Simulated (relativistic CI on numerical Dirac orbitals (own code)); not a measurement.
## Rf58+: q coefficients and field-shift factors

Calculated at this level of theory: Dirac-Coulomb-Breit CI, KLI orbitals optimised for each configuration, derivatives by finite differences, unscaled Slater integrals, QED left out (own radial code, finite nucleus).

Configurations in the expansion (outside the closed core [Ar] 3d10): 4s2.4p6.4d10, 4s2.4p6.4d9.4f, 4s2.4p5.4d10.4f, 4s.4p6.4d10.4f, 4s2.4p6.4d9.5s, 4s2.4p6.4d9.5p. Double excitations out of closed p, d and f shells are left out; levels of such configurations are missing from the list, as are those of other unlisted configurations, and high levels can miss mixing partners.

With x = (α/α₀)² − 1 an excitation energy changes as ω = ω₀ + qx; K = 2q/ω₀ is the relative enhancement. Terms are leading LS components, so labels can repeat. The field-shift factor is F = δν/δ⟨r²⟩ for the transition from the lowest level.

Lowest level 4s2.4p6.4d10 1S_0.

| Level | ω₀ (cm⁻¹) | q (cm⁻¹) | K | F (GHz/fm²) |
| --- | --- | --- | --- | --- |
| 4s2.4p6.4d9.4f 3P°_0 | 2719380 | 24300 | 0.0179 | 254 |
| 4s2.4p6.4d9.4f 3P°_1 | 2768002 | 33610 | 0.0243 | 258 |
| 4s2.4p6.4d9.4f 3H°_5 | 2811272 | 18140 | 0.0129 | 257 |
| 4s2.4p6.4d9.4f 3D°_2 | 2825067 | 25200 | 0.0178 | 258 |
| 4s2.4p6.4d9.4f 3F°_3 | 2861143 | 23420 | 0.0164 | 258 |
| 4s2.4p6.4d9.4f 3G°_4 | 2868434 | 20890 | 0.0146 | 259 |
| 4s2.4p6.4d9.4f 3H°_6 | 3037670 | 254300 | 0.167 | 306 |
| 4s2.4p6.4d9.4f 1D°_2 | 3052797 | 259400 | 0.17 | 307 |
| 4s2.4p6.4d9.4f 3F°_4 | 3106322 | 257900 | 0.166 | 307 |
| 4s2.4p6.4d9.4f 3G°_5 | 3129196 | 256700 | 0.164 | 310 |
| 4s2.4p6.4d9.4f 3D°_3 | 3138418 | 257800 | 0.164 | 311 |
| 4s2.4p6.4d9.4f 3D°_1 | 3258804 | 373000 | 0.229 | 328 |
| 4s2.4p6.4d9.4f 3H°_4 | 3622042 | 872500 | 0.482 | 399 |

At this charge energies of transitions that change n are usually good to better than 1 %, and those within a shell (Δn = 0) to a few per cent.
